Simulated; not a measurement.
Species: Fr+. Configuration: [Rn] (the NIST ground configuration). All-electron calculation, scalar-relativistic Kohn-Sham, BLYP, spin-polarised, spherical densities, point nucleus. Program: a radial shooting solver on a logarithmic mesh with Libxc functionals.

Local quantities along the radius. ELF = 1/(1 + alpha^2) is the electron localisation function; alpha = (tau - tau_W)/tau_unif compares the Pauli kinetic energy density with that of the uniform gas (summed over spins); s = |grad rho|/(2 (3 pi^2)^(1/3) rho^(4/3)) is the reduced gradient; 4 pi r^2 rho is in e/bohr. tau is taken from the large components.

| r (bohr) | ELF | alpha | s | 4 pi r^2 rho |
|---|---|---|---|---|
| 0.0006781 | 1.000 | 0.01915 | 1.156 | 9.710 |
| 0.0009338 | 1.000 | 0.02103 | 0.9653 | 15.21 |
| 0.001296 | 0.999 | 0.02397 | 0.8243 | 23.66 |
| 0.001785 | 0.999 | 0.02847 | 0.7288 | 35.54 |
| 0.002458 | 0.999 | 0.03586 | 0.6673 | 51.68 |
| 0.003413 | 0.998 | 0.04916 | 0.6351 | 72.40 |
| 0.0047 | 0.995 | 0.07394 | 0.6316 | 94.54 |
| 0.006472 | 0.984 | 0.1261 | 0.6550 | 113.7 |
| 0.008913 | 0.941 | 0.2493 | 0.7010 | 123.3 |
| 0.01237 | 0.756 | 0.5685 | 0.7398 | 119.5 |
| 0.01704 | 0.424 | 1.167 | 0.6606 | 110.0 |
| 0.02346 | 0.352 | 1.356 | 0.4057 | 115.0 |
| 0.03257 | 0.601 | 0.8145 | 0.2806 | 145.2 |
| 0.04486 | 0.743 | 0.5880 | 0.3721 | 168.0 |
| 0.06177 | 0.549 | 0.9068 | 0.4763 | 149.5 |
| 0.08507 | 0.356 | 1.345 | 0.2995 | 132.9 |
| 0.1181 | 0.647 | 0.7380 | 0.2348 | 157.6 |
| 0.1626 | 0.622 | 0.7804 | 0.4421 | 135.6 |
| 0.224 | 0.297 | 1.537 | 0.2944 | 93.91 |
| 0.3109 | 0.668 | 0.7045 | 0.2075 | 111.0 |
| 0.4282 | 0.617 | 0.7886 | 0.4860 | 79.91 |
| 0.5896 | 0.317 | 1.467 | 0.4573 | 38.82 |
| 0.812 | 0.642 | 0.7471 | 0.3868 | 29.96 |
| 1.127 | 0.492 | 1.016 | 0.6381 | 16.34 |
| 1.552 | 0.399 | 1.228 | 0.5860 | 8.126 |
| 2.138 | 0.723 | 0.6193 | 0.7147 | 4.787 |
| 2.968 | 0.673 | 0.6968 | 1.380 | 1.702 |
| 4.087 | 0.241 | 1.776 | 3.219 | 0.2840 |
| 5.628 | 0.012 | 9.127 | 10.42 | 0.01718 |
| 7.75 | 0.000 | 117.9 | 52.26 | 0.0002628 |

On this mesh the ELF has minima near r = 0.020, 0.085, 0.22, 0.59, 1.3 bohr, which separate the shells, and maxima near 0.045 (0.74), 0.14 (0.71), 0.36 (0.72), 0.81 (0.64), 2.5 (0.75).

Self-consistent cycle (total energy in hartree, residual of the potential): 1: -24251.18868, 1e+01; 2: -24258.70533, 7e+00; 3: -24259.80802, 1e+00; 4: -24259.59787, 2e-01; 5: -24259.60618, 4e-02; 6: -24259.61498, 1e-02; 7: -24259.61509, 5e-03; 8: -24259.61508, 9e-04; 9: -24259.61509, 5e-05; 10: -24259.61509, 2e-05; 11: -24259.61509, 2e-06; 12: -24259.61509, 5e-08; 13: -24259.61509, 1e-08.

Time and hardware: the calculation behind this took 0.38 s on one thread (processor not recorded).
